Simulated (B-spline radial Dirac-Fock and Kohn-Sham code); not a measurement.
The No-like isoelectronic sequence (102 electrons), Z = 102 to 110

Method: ΔSCF Dirac-Fock with Breit, self-energy and vacuum polarisation, finite nucleus, configuration average. Computed with an atomic code on a B-spline grid. Binding energies in eV, tabulated ground configurations. No correlation.

```
 ion  configuration   4f7/2  5f5/2  5f7/2  6p3/2  outermost level  NIST ionisation energy
  No  [Rn] 5f14 7s2   629.2  10.21   7.95  26.48        5.47 (7s)                 6.62621
 Lr⁺  [Rn] 5f14 7s2   672.3  25.84  23.28  39.01       13.09 (7s)            14.54 ± 0.04
Rf²⁺  [Rn] 5f14 7s2   718.2  43.73  40.84  53.20       22.14 (7s)            23.84 ± 0.04
Db³⁺  [Rn] 5f14 6d2   761.7  58.69  55.45  65.17       31.46 (6d)                33 ± 1.7
Sg⁴⁺  [Rn] 5f14 6d2   811.9  79.75  76.13  81.75       44.79 (6d)              47.2 ± 0.5
Bh⁵⁺  [Rn] 5f14 6d2       ?      ?      ?      ?                ?                       ?
Hs⁶⁺  [Rn] 5f14 6d2   918.9  126.8  122.4  118.5       75.13 (6d)              78.1 ± 0.5
Mt⁷⁺  [Rn] 5f14 6d2   975.4  152.6  147.7  138.5       91.97 (6d)                94 ± 2.1
Ds⁸⁺  [Rn] 5f14 6d2  1034.0  179.8  174.5  159.5       109.9 (6d)             112.9 ± 2.2
```

**Question.** Fill in the row of Bh⁵⁺.

**Answer.** 4f7/2 864.3, 5f5/2 102.5, 5f7/2 98.48, 6p3/2 99.56, outermost 59.38 (6d), NIST 62.1 ± 0.5 eV.

NIST's values are for the lowest levels; a dash marks a value that is missing or belongs to another shell. Their kind here: measured, semi-empirical, theoretical. Where a p, d or f shell is open in either ion the computed value averages over both j values and all terms, while the table refers to the lowest levels; that difference holds spin-orbit splitting (largest in heavy or highly charged ions), term energies where several electrons share open shells, and correlation, and it can reach 10 % or more.
